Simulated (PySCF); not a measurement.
Identify the unknown among the candidates.

All candidates are C4H14Si3.

| technique | computed result |
| --- | --- |
| Dipole | 0.25 D [PBE0/pcSseg-1] |
| Rotational structure | rotational constants A, B, C: 3.336, 0.722, 0.679 GHz [GFN2-xTB] |
| 1H NMR | chemical shifts (computed TMS as zero) by class: 5.24 (1 H), 3.82 (3 H), 3.64 (3 H), 1.91 (2 H), 1.54 (3 H), 1.00 (2 H) ppm [GIAO PBE0/pcSseg-1] |
| NMR, other nuclei | isotropic shieldings of nuclei other than C and H, by class: 384 (1 Si), 404 (1 Si), 461 (1 Si) ppm [GIAO PBE0/pcSseg-1] |
| 13C NMR | chemical shifts (computed TMS as zero) by class: 32.9 (1 C), 25.5 (1 C), 21.3 (2 C) ppm [GIAO PBE0/pcSseg-1] |

The electronic properties come from PySCF, for the isolated species, density fitting. Levels stand in brackets. One conformer (not necessarily the lowest) at the GFN2-xTB geometry, without solvent, vibrations or thermal averaging. GFN2-xTB frequencies show an imaginary mode (56i cm⁻¹), so this geometry is no minimum at that level. NMR classes are plain means over equivalent atoms (diastereotopic ones count apart unless rotation or inversion swaps them), as if these changed places fast.

Question: Which candidate is it?
A. `[SiH3]C[C@H]1C[SiH2]C[SiH2]1`
B. `C[C@]1([SiH3])C[Si@H]([SiH3])C1`
C. `C[SiH2]C/C=C/[SiH2][SiH3]`
D. `C[Si@]1([SiH3])CCC[SiH2]1`

Answer: B. It is `C[C@]1([SiH3])C[Si@H]([SiH3])C1`. Numbering: `[CH3:1][C@:2]1([SiH3:3])[CH2:4][Si@H:5]([SiH3:6])[CH2:7]1`. Its formula, C4H14Si3, gives 1 degree of unsaturation: 1 ring and 0 π bonds in the structure found. 4 carbons fall into 3 classes; from least to most shielded: methyl carbon [C1] (32.9 ppm), ring sp3 carbon bound to silicon [C2] (25.5 ppm), ring sp3 carbon bound to silicon [C4/C7] (21.3 ppm, 2 C). Hydrogen classes from least to most shielded: 1 H on an SiH silicon, Si5 (5.24 ppm), 3 H on an SiH3 silicon, Si3 (3.82 ppm), 3 H on an SiH3 silicon, Si6 (3.64 ppm), 2 H on 2 like atoms (sp3 carbon bound to silicon), C4/C7 (1.91 ppm), 3 H on a methyl carbon, C1 (1.54 ppm, a mean of values up to 0.6 ppm apart in this geometry), 2 H on 2 like atoms (sp3 carbon bound to silicon), C4/C7 (1.00 ppm). The other shieldings belong to: 384 ppm, SiH silicon [Si5]; 404 ppm, SiH3 silicon [Si3]; 461 ppm, SiH3 silicon [Si6]. The optimised geometry has point group Cs and is an asymmetric top.

The others, at the same levels:
- `C[SiH2]C/C=C/[SiH2][SiH3]` fails: it has 4 carbon classes against 3; its computed 13C shifts are 157.0 (1 C), 124.2 (1 C), 28.0 (1 C), -9.0 (1 C) ppm, 1H shifts are 6.47 (1 H), 5.61 (1 H), 4.33 (2 H), 4.14 (2 H), 3.41 (3 H), 1.94 (2 H), 0.09 (3 H) ppm and rotational constant A is 2.193 GHz (against 3.336 GHz).
- `[SiH3]C[C@H]1C[SiH2]C[SiH2]1` fails: it has 4 carbon classes against 3; its computed 13C shifts are 25.7 (1 C), 25.5 (1 C), 18.9 (1 C), -15.2 (1 C) ppm, 1H shifts are 4.62 (1 H), 4.53 (1 H), 4.27 (1 H), 3.93 (1 H), 3.86 (3 H), 1.34 (1 H), 1.32 (1 H), 1.10 (1 H), 0.90 (1 H), 0.76 (1 H), 0.03 (1 H), 0.01 (1 H) ppm and rotational constant A is 2.944 GHz (against 3.336 GHz).
- `C[Si@]1([SiH3])CCC[SiH2]1` fails: it has 4 carbon classes against 3; its computed 13C shifts are 29.0 (1 C), 22.9 (1 C), 14.7 (1 C), -3.1 (1 C) ppm, 1H shifts are 3.90 (1 H), 3.72 (1 H), 3.43 (3 H), 2.40 (1 H), 1.55 (1 H), 1.49 (1 H), 1.06 (1 H), 0.69 (1 H), 0.64 (1 H), 0.30 (3 H) ppm and rotational constant A is 1.830 GHz (against 3.336 GHz).

Each candidate is one conformer, not necessarily the lowest. The conformers computed, where there is a choice (atom-mapped SMILES and torsion angles):
- `[CH3:1][SiH2:2][CH2:3]/[CH:4]=[CH:5]/[SiH2:6][SiH3:7]`: C1–Si2–C3–C4 -57°, Si2–C3–C4–C5 104°, C4–C5–Si6–Si7 111°

The conformers of `[SiH3]C[C@H]1C[SiH2]C[SiH2]1` and `C[Si@]1([SiH3])CCC[SiH2]1` aren't listed.

Cost: 4 timed runs behind this (PBE0/pcSseg-1 NMR shielding; inputs of 21 atoms) took 36 to 71 s of wall time each, on one thread of Arm Neoverse N1 or Arm Neoverse V1. The hosts were shared with other jobs.
